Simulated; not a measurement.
Results of a calculation; reference values are marked as such.
All-electron atom: No82+ in [Ar] 3d2. Code: a radial shooting solver on a logarithmic mesh with Libxc functionals. Model: scalar-relativistic Kohn-Sham, LB94 model potential, spin-polarised, spherical densities, finite nucleus; open shells are filled with parallel spins first (spin-orbit coupling, left out, can overturn this in heavy ions); Fermi nuclear charge, rms radius 5.9 fm (estimated from 0.836 A^(1/3) + 0.57 fm).

Radial electron density D(r) = 4 pi r^2 rho(r):

```
   r/bohr * D(r) (the largest magnitude, 192, reaches the edge; | marks zero)
 0.000547 |    *
0.0006118 |     *
0.0006788 |      *
0.0007532 |       *
0.0008425 |        *
0.0009349 |         *
 0.001037 |           *
  0.00116 |            *
 0.001287 |              *
 0.001429 |               *
 0.001598 |                 *
 0.001773 |                   *
 0.001983 |                      *
   0.0022 |                        *
 0.002442 |                          *
 0.002731 |                             *
  0.00303 |                               *
 0.003362 |                                 *
 0.003761 |                                    *
 0.004173 |                                      *
  0.00463 |                                        *
 0.005179 |                                         *
 0.005747 |                                          *
 0.006377 |                                           *
 0.007132 |                                           *
 0.007914 |                                          *
 0.008781 |                                         *
 0.009822 |                                        *
   0.0109 |                                       *
  0.01209 |                                      *
  0.01353 |                                     *
  0.01501 |                                    *
  0.01679 |                                     *
  0.01863 |                                      *
  0.02067 |                                         *
  0.02312 |                                            *
  0.02565 |                                                *
  0.02846 |                                                   *
  0.03184 |                                                      *
  0.03533 |                                                      *
   0.0392 |                                                    *
  0.04384 |                                                *
  0.04865 |                                           *
  0.05398 |                                     *
  0.06038 |                               *
    0.067 |                           *
  0.07434 |                         *
  0.08315 |                         *
  0.09226 |                           *
   0.1024 |                            *
   0.1145 |                            *
   0.1271 |                          *
   0.1421 |                     *
   0.1577 |                *
    0.175 |          *
   0.1957 |     *
   0.2172 |  *
    0.241 |*
   0.2695 *
   0.2991 *
   0.3318 *
   0.3712 *
   0.4118 *
```

D(r) has 3 maxima, at r = 0.00680, 0.0345, 0.108 bohr, and minima at 0.0149, 0.0768 bohr, inside which lie 1.84, 10.66 electrons.

Cost: the run behind this took 0.15 s of wall time on one thread (processor not recorded).
